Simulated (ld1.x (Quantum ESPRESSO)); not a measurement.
**Pseudopotential generation for ytterbium: ultrasoft, PBE, non-relativistic.**

| Quantity | Value |
| --- | --- |
| Element | Yb |
| Generator | ld1.x (Quantum ESPRESSO) 7.5 |
| Type | ultrasoft |
| Functional | PBE |
| Relativity | non-relativistic |
| Frozen core | [Kr] 4d10 |
| Valence charge | 24 |
| Reference configuration | 4f14 5s2 5p6 5d0 6s1.5 6p0 (charge +0.5) |
| Partial waves | 5s (bound): rcut 1.70, rcutus 2.05 bohr; 6s (bound): rcut 1.70, rcutus 2.05 bohr; 5p (bound): rcut 2.15, rcutus 2.60 bohr; 6p (bound, empty): rcut 2.15, rcutus 2.60 bohr; 5d (bound, empty): rcut 1.75, rcutus 2.40 bohr; 5d channel at 0.1 Ry: rcut 1.75, rcutus 2.40 bohr; 4f (bound): rcut 0.70, rcutus 0.95 bohr; 4f channel at 2.15 Ry: rcut 0.70, rcutus 0.95 bohr |
| Local potential | all-electron potential smoothed inside 1.35 bohr (lloc = -1) |
| Core correction | none |
| Augmentation charge | built from norm-conserving waves at rcut, not smoothed further |

All-electron outer shells of the reference configuration (PBE, non-relativistic, ld1.x):

```csv
shell,level (eV),outermost node (bohr),outermost maximum (bohr)
4p,-318.17,0.27,0.49
4d,-182.09,0.24,0.49
5s,-48.74,0.63,1.16
5p,-29.17,0.65,1.29
4f,-10.59,–,0.47
6s,-5.99,1.60,3.50
5d,-4.12,0.70,1.94
6p,-3.35,1.87,4.38
```

Results:

| Property | Result |
| --- | --- |
| Configuration tests | test run stopped at test 3 of 7 (negative norm?) |
| Lowest eigenvalue of the overlap operator | -0.60 (p channel); it is negative, so in a basis up to 400 Ry S is not positive definite and the file is unfit for use |

A Bessel basis up to 400 Ry misses an occupied level by 0.05 Ry, so cutoffs and ghosts were not judged. Its overlap operator is not positive definite in a basis up to 400 Ry (lowest eigenvalue s -0.07, p -0.60), so the file is unfit for use: the generalised eigenproblem breaks down once the basis is large enough, and its test numbers describe a broken file. The potential misses its own reference levels by up to 0.7 eV.

Generation and tests took about 1.9 s on one core of a shared server CPU.
